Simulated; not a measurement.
Reactions of CH$_{4}$BF$_{2}$Ga (`FB[CH2][GaH][F]`).

Isolated molecules relaxed with PBE0-D4/def2-TZVP; ΔE leaves out vibrations. CCSD(T)/CBS is the MP2 limit (def2-TZVPP, def2-QZVPP) plus CCSD(T) − MP2 in def2-TZVPP, frozen cores. This one scheme is used for every species, atoms too. For atomizations the MP2-based limit and the directly extrapolated one differ by several kJ/mol either way, and by 10 to 25 for some Ge, Se and Sn compounds, so smaller differences from it don't rank the levels. Functionals use def2-TZVPP. B3LYP here is the variant with VWN-RPA as its local correlation; programs differ in this. No spin–orbit coupling; open shells (•) take unrestricted orbitals. Spin–orbit coupling would lower the free atoms: a little for B, C, F; clearly for Ga. For Ga, Ge outer-core shells are correlated without core-valence functions, so the limit isn't a true one: a few kJ/mol of doubt a bond, and 10 to 20 or more in all where bonds break to atoms. Scalar relativity is left out up to krypton. One conformer a species, not always the lowest.

| reaction | B2PLYP (eV) | B3LYP-D4 (eV) | CCSD(T)/CBS(def2) (eV) |
| --- | --- | --- | --- |
| `FB[CH2][GaH][F]` + `N=C=O` → `O=C=NBF` + `[CH3][GaH][F]` | -0.95 | -0.94 | -0.88 |
| `FB[CH2][GaH][F]` → B• + C• + 2 F• + Ga• + 4 H• | 34.07 | 34.17 | 34.37 |
| `FB[CH2][GaH][F]` + `[OH][GeH3]` → `[F][GaH][O][GeH3]` + `CBF` | -0.71 | -0.68 | -0.65 |
| `FB[CH2][GaH][F]` + H₂O → `OCBF` + `[F][GaH2]` | 1.23 | 1.19 | 1.36 |
| `FB[CH2][GaH][F]` + `OC(F)(F)F` → `FBOC(F)(F)F` + `[CH3][GaH][F]` | -1.06 | -1.05 | -1.03 |
| `FB[CH2][GaH][F]` + H–F → `F[CH2][GaH][F]` + `BF` | 1.49 | 1.45 | 1.63 |
| `FB[CH2][GaH][F]` + H₂O → `OBF` + `[CH3][GaH][F]` | -1.33 | -1.30 | -1.23 |

Largest T1 diagnostic: 0.018, for `N=C=O`.

Wall-clock times of runs on species here (2 to 9 atoms): PBE0-D4/def2-TZVPP single point (16 runs), 0.15 to 3.2 s each; PBE0-D4/def2-TZVP vibrational analysis (15 runs), 0.8 s to 1.8 min each. They ran on 2 to 4 threads of various AMD EPYC, Arm Neoverse and Intel Xeon processors (where recorded). Some hosts were shared, so the times are rough. The program was a development build.
